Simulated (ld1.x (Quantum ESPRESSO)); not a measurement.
**Building the TM potential for polonium (Po) (PBEsol, scalar-relativistic).**

The input file (ld1.x (Quantum ESPRESSO) 7.5):

```
&input
   title='Po', zed=84., rel=1, dft='PBESOL', iswitch=3,
   config='[Xe] 4f14 5d10 6s2 6p4',
   nld=3, rlderiv=2.65, eminld=-4.0, emaxld=5.0, deld=0.02
 /
 &inputp
   pseudotype=2, tm=.true., lloc=0,
   nlcc=.true., rcore=1.05,
   file_pseudopw='Po.UPF', file_wfcaegen='ae.wfc', file_wfcncgen='nc.wfc', file_beta='beta', file_chi='chi'
 /
3
6P  2  1   4.00   0.00  2.45  2.45  0.0
5D  3  2  10.00   0.00  1.80  1.80  0.0
6S  1  0   2.00   0.00  1.75  1.75  0.0
 &test
   configts(1)='5d10 6s2 6p4'
 /
```

Command:

```bash
ld1.x < Po.in > Po.out
```

Output (shortened: banner, matrices, multipoles, cross overlaps and the repeated all-electron block are left out):

```
Program LD1 v.7.5
     --------------------------- All-electron run ----------------------------

     Po
     scalar relativistic calculation

     atomic number is 84.00
     dft =PBESOL   lsd =0 sic =0 latt =0  beta=0.20 tr2=1.0E-14
     Exchange-correlation= PBESOL
                           (   1   4  10   8   0   0   0)
     mesh =1283 r(mesh) =  98.90732 a.u. xmin = -7.00 dx = 0.01250
     1 Ry =  13.60569312 eV, c = 137.03599908

     n l     nl                  e(Ry)          e(Ha)          e(eV)
     1 0     1S 1( 2.00)     -6854.4065     -3427.2033    -93258.9515
     2 0     2S 1( 2.00)     -1237.1071      -618.5535    -16831.6992
     2 1     2P 1( 6.00)     -1055.0605      -527.5303    -14354.8297
     3 0     3S 1( 2.00)      -300.2322      -150.1161     -4084.8668
     3 1     3P 1( 6.00)      -248.4267      -124.2134     -3380.0176
     4 0     4S 1( 2.00)       -69.7969       -34.8984      -949.6351
     4 1     4P 1( 6.00)       -52.8313       -26.4156      -718.8061
     3 2     3D 1(10.00)      -197.2666       -98.6333     -2683.9490
     5 0     5S 1( 2.00)       -12.6355        -6.3177      -171.9145
     5 1     5P 1( 6.00)        -7.8015        -3.9007      -106.1443
     4 2     4D 1(10.00)       -33.7162       -16.8581      -458.7321
     4 3     4F 1(14.00)       -12.7275        -6.3638      -173.1666
     5 2     5D 1(10.00)        -2.4405        -1.2202       -33.2042
     6 0     6S 1( 2.00)        -1.2474        -0.6237       -16.9719
     6 1     6P 1( 4.00)        -0.4152        -0.2076        -5.6491

     final scf error:  6.2E-15 reached in  26 iterations

     Etot =  -44373.799510 Ry,  -22186.899755 Ha, -603736.298829 eV

     Ekin =   50534.707001 Ry,   25267.353500 Ha,  687559.715509 eV
     Encl = -111090.755265 Ry,  -55545.377633 Ha,-1511466.724939 eV
     Eh   =   16976.250100 Ry,    8488.125050 Ha,  230973.649233 eV
     Exc  =    -794.001345 Ry,    -397.000672 Ha,  -10802.938633 eV

     normalization and overlap integrals

     s(1S/1S) =  1.000000  <r> =   0.0155  <r2> =    0.0003  r(max) =   0.0095
     s(2S/2S) =  1.000000  <r> =   0.0654  <r2> =    0.0051  r(max) =   0.0554
     s(2P/2P) =  1.000000  <r> =   0.0597  <r2> =    0.0044  r(max) =   0.0465
     s(3S/3S) =  1.000000  <r> =   0.1687  <r2> =    0.0326  r(max) =   0.1563
     s(3P/3P) =  1.000000  <r> =   0.1711  <r2> =    0.0340  r(max) =   0.1563
     s(4S/4S) =  1.000000  <r> =   0.3701  <r2> =    0.1545  r(max) =   0.3479
     s(4P/4P) =  1.000000  <r> =   0.3955  <r2> =    0.1777  r(max) =   0.3703
     s(3D/3D) =  1.000000  <r> =   0.1551  <r2> =    0.0282  r(max) =   0.1280
     s(5S/5S) =  1.000000  <r> =   0.8089  <r2> =    0.7325  r(max) =   0.7552
     s(5P/5P) =  1.000000  <r> =   0.9207  <r2> =    0.9545  r(max) =   0.8346
     s(4D/4D) =  1.000000  <r> =   0.4144  <r2> =    0.1980  r(max) =   0.3750
     s(4F/4F) =  1.000000  <r> =   0.4290  <r2> =    0.2191  r(max) =   0.3351
     s(5D/5D) =  1.000000  <r> =   1.1753  <r2> =    1.5928  r(max) =   0.9942
     s(6S/6S) =  1.000000  <r> =   2.0535  <r2> =    4.7643  r(max) =   1.7890
     s(6P/6P) =  1.000000  <r> =   2.8131  <r2> =    9.1292  r(max) =   2.2972

     ------------------------ End of All-electron run ------------------------

     --------------------- Generating NC pseudopotential ---------------------

      Generating local pot.: lloc=0, matching radius rcloc =   1.7500

      Computing core charge for nlcc:

       r > 1.06 : true rho core
       r < 1.06 : rho core = a sin(br)/r    a=  17.11  b=   2.47

      Integrated core pseudo-charge :   9.96

      Wfc   6P  rcut= 2.445  Using Troullier-Martins method

      Wfc   5D  rcut= 1.812  Using Troullier-Martins method

     ------------------- End of pseudopotential generation -------------------

     Computing logarithmic derivative in   2.65237
     Computing logarithmic derivative in   2.65237
     Computing the partial wave expansion
       no projector for channel:   0
     R is outside the sphere for l=    1 j= 0.00
     R is outside the sphere for l=    2 j= 0.00

     ---------------------- Testing the pseudopotential ----------------------

     Po
     scalar relativistic calculation

     atomic number is 84.00   valence charge is 16.00
     dft =PBESOL   lsd =0 sic =0 latt =0  beta=0.20 tr2=1.0E-14
     mesh =1283 r(mesh) =  98.90732 xmin = -7.00 dx = 0.01250

     n l     nl             e AE (Ry)        e PS (Ry)    De AE-PS (Ry)
     3 2     5D   1(10.00)       -2.44046       -2.44047        0.00000
     1 0     6S   1( 2.00)       -1.24741       -1.24742        0.00001
     2 1     6P   1( 4.00)       -0.41520       -0.41520        0.00000

     eps = 7.8E-15  iter = 17

     Etot =  -44373.799510 Ry,  -22186.899755 Ha, -603736.298829 eV
     Etotps =  -183.968040 Ry,     -91.984020 Ha,   -2503.012699 eV

     Ekin =      87.761495 Ry,      43.880747 Ha,    1194.055964 eV
     Encl =    -265.779260 Ry,    -132.889630 Ha,   -3616.111045 eV
     Ehrt =     141.350270 Ry,      70.675135 Ha,    1923.168392 eV
     Ecxc =     -40.819082 Ry,     -20.409541 Ha,    -555.371901 eV
     (Ecc =     -17.463212 Ry,      -8.731606 Ha,    -237.599099 eV)
     Epseu=    -106.481463 Ry,     -53.240732 Ha,   -1448.754110 eV

     ---------------------- End of pseudopotential test ----------------------
```

Generation and configuration tests took about 3.2 s on one core of a shared server CPU.

Transferability test of the new file with ld1.x, input:

```
&input
   title='Po', zed=84., rel=1, dft='PBESOL', iswitch=2,
   config='[Xe] 4f14 5d10 6s2 6p4'
 /
 &test
   file_pseudo='Po.UPF', nconf=8,
   configts(1)='5d10 6s2 6p4',
   configts(2)='5d10 6s2 6p3',
   configts(3)='5d10 6s2 6p2',
   configts(4)='5d10 6s2 6p1',
   configts(5)='5d10 6s1 6p4',
   configts(6)='5d10 6s1 6p5',
   configts(7)='5d9 6s2 6p4',
   configts(8)='5d10 6s2 6p0'
 /
```

```bash
ld1.x < Po.test.in > Po.test.out
```

Pseudopotential blocks of its output, shortened (energy terms left out):

```
     ---------------------- Testing the pseudopotential ----------------------

     n l     nl             e AE (Ry)        e PS (Ry)    De AE-PS (Ry)
     3 2     5D   1(10.00)       -2.44046       -2.44047        0.00000
     1 0     6S   1( 2.00)       -1.24741       -1.24742        0.00001
     2 1     6P   1( 4.00)       -0.41520       -0.41520        0.00000

     eps = 7.6E-15  iter = 17

     Etot =  -44373.799510 Ry,  -22186.899755 Ha, -603736.298829 eV
     Etotps =  -183.968040 Ry,     -91.984020 Ha,   -2503.012700 eV

     ---------------------- End of pseudopotential test ----------------------

          ---------------------- Testing the pseudopotential ----------------------

     n l     nl             e AE (Ry)        e PS (Ry)    De AE-PS (Ry)
     3 2     5D   1(10.00)       -3.06929       -3.06544       -0.00386
     1 0     6S   1( 2.00)       -1.84217       -1.84149       -0.00068
     2 1     6P   1( 3.00)       -0.95674       -0.95652       -0.00023

     eps = 8.0E-15  iter = 14

     Etot =  -44373.119866 Ry,  -22186.559933 Ha, -603727.051811 eV
     Etotps =  -183.288182 Ry,     -91.644091 Ha,   -2493.762755 eV
     dEtot_ae =       0.679643 Ry
     dEtot_ps =       0.679858 Ry,   Delta E=      -0.000215 Ry

     ---------------------- End of pseudopotential test ----------------------

          ---------------------- Testing the pseudopotential ----------------------

     n l     nl             e AE (Ry)        e PS (Ry)    De AE-PS (Ry)
     3 2     5D   1(10.00)       -3.78349       -3.77416       -0.00933  !
     1 0     6S   1( 2.00)       -2.50417       -2.50275       -0.00142
     2 1     6P   1( 2.00)       -1.55940       -1.55908       -0.00032

     eps = 4.5E-15  iter = 14

     Etot =  -44371.866711 Ry,  -22185.933355 Ha, -603710.001762 eV
     Etotps =  -182.034720 Ry,     -91.017360 Ha,   -2476.708536 eV
     dEtot_ae =       1.932799 Ry
     dEtot_ps =       1.933320 Ry,   Delta E=      -0.000522 Ry

     ---------------------- End of pseudopotential test ----------------------

          ---------------------- Testing the pseudopotential ----------------------

     n l     nl             e AE (Ry)        e PS (Ry)    De AE-PS (Ry)
     3 2     5D   1(10.00)       -4.56483       -4.54915       -0.01568  !
     1 0     6S   1( 2.00)       -3.21560       -3.21387       -0.00173
     2 1     6P   1( 1.00)       -2.20716       -2.20741        0.00026

     eps = 1.4E-15  iter =  9

     Etot =  -44369.987621 Ry,  -22184.993810 Ha, -603684.435438 eV
     Etotps =  -180.154817 Ry,     -90.077409 Ha,   -2451.131159 eV
     dEtot_ae =       3.811889 Ry
     dEtot_ps =       3.813223 Ry,   Delta E=      -0.001334 Ry

     ---------------------- End of pseudopotential test ----------------------

          ---------------------- Testing the pseudopotential ----------------------

     n l     nl             e AE (Ry)        e PS (Ry)    De AE-PS (Ry)
     3 2     5D   1(10.00)       -3.18874       -3.18767       -0.00107
     1 0     6S   1( 1.00)       -1.91836       -1.91780       -0.00056
     2 1     6P   1( 4.00)       -1.01163       -1.01085       -0.00078

     eps = 7.7E-15  iter = 10

     Etot =  -44372.223863 Ry,  -22186.111931 Ha, -603714.861062 eV
     Etotps =  -182.392153 Ry,     -91.196076 Ha,   -2481.571658 eV
     dEtot_ae =       1.575647 Ry
     dEtot_ps =       1.575888 Ry,   Delta E=      -0.000241 Ry

     ---------------------- End of pseudopotential test ----------------------

          ---------------------- Testing the pseudopotential ----------------------

     n l     nl             e AE (Ry)        e PS (Ry)    De AE-PS (Ry)
     3 2     5D   1(10.00)       -2.55614       -2.55905        0.00291
     1 0     6S   1( 1.00)       -1.31941       -1.31972        0.00031
     2 1     6P   1( 5.00)       -0.46234       -0.46195       -0.00039

     eps = 7.6E-15  iter = 11

     Etot =  -44372.954883 Ry,  -22186.477441 Ha, -603724.807097 eV
     Etotps =  -183.122918 Ry,     -91.561459 Ha,   -2491.514224 eV
     dEtot_ae =       0.844627 Ry
     dEtot_ps =       0.845122 Ry,   Delta E=      -0.000496 Ry

     ---------------------- End of pseudopotential test ----------------------

          ---------------------- Testing the pseudopotential ----------------------

     n l     nl             e AE (Ry)        e PS (Ry)    De AE-PS (Ry)
     3 2     5D   1( 9.00)       -3.42119       -3.44892        0.02773  !
     1 0     6S   1( 2.00)       -2.00339       -2.00166       -0.00173
     2 1     6P   1( 4.00)       -1.05389       -1.04890       -0.00499

     eps = 1.1E-15  iter = 18

     Etot =  -44370.880840 Ry,  -22185.440420 Ha, -603696.588301 eV
     Etotps =  -181.033895 Ry,     -90.516947 Ha,   -2463.091616 eV
     dEtot_ae =       2.918670 Ry
     dEtot_ps =       2.934146 Ry,   Delta E=      -0.015476 Ry

     ---------------------- End of pseudopotential test ----------------------

          ---------------------- Testing the pseudopotential ----------------------

     n l     nl             e AE (Ry)        e PS (Ry)    De AE-PS (Ry)
     3 2     5D   1(10.00)       -5.40226       -5.38046       -0.02180  !
     1 0     6S   1( 2.00)       -3.96500       -3.96426       -0.00074
     2 1     6P   1( 0.00)       -2.88957       -2.89210        0.00253

     eps = 9.7E-16  iter =  7

     Etot =  -44367.443111 Ry,  -22183.721555 Ha, -603649.815614 eV
     Etotps =  -177.607816 Ry,     -88.803908 Ha,   -2416.477436 eV
     dEtot_ae =       6.356399 Ry
     dEtot_ps =       6.360225 Ry,   Delta E=      -0.003825 Ry

     ---------------------- End of pseudopotential test ----------------------
```
